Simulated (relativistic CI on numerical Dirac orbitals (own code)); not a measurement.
Calculated at this level of theory: Dirac-Coulomb-Breit CI, KLI orbitals optimised for each configuration, a model potential for QED, unscaled Slater integrals (own radial code, finite nucleus).

The strongest absorption lines from the ground level of an ion, among the configurations computed and to levels below about 4160 eV (vacuum wavelength in Å, gf): 3.1111 (0.11), 3.1201 (0.85), 3.1213 (0.62), 3.1273 (0.42), 3.1307 (0.089), 13.954 (1.9), 14.617 (1.3), 15.114 (0.12).

(1) Which ion is it?
A. Bh82+
B. Md76+
C. Md78+
D. Md74+

Results:

(1) B. Md76+ has 25 electrons and the ground level 3s2.3p6.3d7 4F_9/2; the strongest line goes to 3s2.3p5.3d8 2F°_7/2. The pattern of lines fixes the number of electrons, and along that sequence the line energies rise steadily with the charge (about as its square where n changes within one kind of shell, about linearly where n is kept but much faster in heavy ions where fine structure, which grows about as Z⁴, sets the gap, and irregularly where shells cross), which fixes Z. Configurations outside the model, such as inner-shell arrays, can give stronger lines. At this charge energies of transitions that change n are usually good to better than 1 %, and those within a shell (Δn = 0) to a few per cent.

LS names give the leading component of a level, which can be under half, so a name can repeat, a term be missing and a line seem to break the LS rules.

The run behind this took 1 s on one thread (processor not recorded).
